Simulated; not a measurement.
mer-MnBr3(py)3 (C₁₅H₁₅Br₃MnN₃), 37 atoms. Hardware: 2 threads of AMD EPYC 7R13 on a shared host and a share (18 GiB) of an NVIDIA H100 80GB HBM3.

Correlated methods freeze 50 core orbitals; core or outer-core shells of Br, Mn are correlated, in sets that lack core-valence functions. Single mean-field runs in def2-SVP, def2-TZVP are fitted with def2-universal-jkfit.

(1) How many basis functions does each of these runs have, and roughly what does it cost? MP2/def2-SVP, charge 0 quintet, energy, from earlier orbitals; r2SCAN-D4/def2-TZVP, charge 0 quintet, energy, from earlier orbitals; HF/STO-3G, charge 0 quintet, energy; PBE0-D4/def2-TZVP, charge 0 quintet, energy, from earlier orbitals; PBE-D4/def2-TZVP, charge 0 quintet, energy and forces, from earlier orbitals; r2SCANh-D4/def2-TZVP, charge 0 quintet, energy, from earlier orbitals; PBE-D4/def2-SVP, charge 0 quintet, energy, from earlier orbitals; PBE0-D4/def2-SVP, charge 0 quintet, energy with a search over starts; r2SCAN-D4/def2-SVP, charge 0 quintet, relaxation, 9 steps; PBE0-D4/def2-SVP, charge 0 quintet, energy, from earlier orbitals; RPA@PBE/def2-SVP, charge 0 quintet, energy, from earlier orbitals.

## Answers

(1) Other jobs shared the machine, so times can vary by a factor of up to 3.

```json
{"run": "HF/STO-3G, charge 0 quintet, energy", "functions": "177", "fitting or Cholesky vectors": "2328", "wall time": "2.8 s", "peak host memory (GiB)": "0.85"}
{"run": "PBE-D4/def2-SVP, charge 0 quintet, energy, from earlier orbitals", "functions": "454", "fitting or Cholesky vectors": "2688", "wall time": "6 s", "peak host memory (GiB)": "1"}
{"run": "PBE0-D4/def2-SVP, charge 0 quintet, energy, from earlier orbitals", "functions": "454", "fitting or Cholesky vectors": "2688", "wall time": "6.5 s", "peak host memory (GiB)": "1"}
{"run": "PBE0-D4/def2-TZVP, charge 0 quintet, energy, from earlier orbitals", "functions": "837", "fitting or Cholesky vectors": "2688", "wall time": "8.5 s", "peak host memory (GiB)": "1.3"}
{"run": "MP2/def2-SVP, charge 0 quintet, energy, from earlier orbitals", "functions": "454", "fitting or Cholesky vectors": "4660", "wall time": "9.5 s", "peak host memory (GiB)": "1.2"}
{"run": "PBE-D4/def2-TZVP, charge 0 quintet, energy and forces, from earlier orbitals", "functions": "837", "fitting or Cholesky vectors": "2688", "wall time": "9.5 s", "peak host memory (GiB)": "1.3"}
{"run": "RPA@PBE/def2-SVP, charge 0 quintet, energy, from earlier orbitals", "functions": "454", "fitting or Cholesky vectors": "4660", "wall time": "11 s", "peak host memory (GiB)": "2.7"}
{"run": "r2SCANh-D4/def2-TZVP, charge 0 quintet, energy, from earlier orbitals", "functions": "837", "fitting or Cholesky vectors": "2688", "wall time": "12 s", "peak host memory (GiB)": "1.6"}
{"run": "PBE0-D4/def2-SVP, charge 0 quintet, energy with a search over starts", "functions": "454", "fitting or Cholesky vectors": "2688", "wall time": "12 s", "peak host memory (GiB)": "1.1"}
{"run": "r2SCAN-D4/def2-TZVP, charge 0 quintet, energy, from earlier orbitals", "functions": "837", "fitting or Cholesky vectors": "2688", "wall time": "14 s", "peak host memory (GiB)": "1.6"}
{"run": "r2SCAN-D4/def2-SVP, charge 0 quintet, relaxation, 9 steps", "functions": "454", "fitting or Cholesky vectors": "2688", "wall time": "61 s", "peak host memory (GiB)": "1"}
```
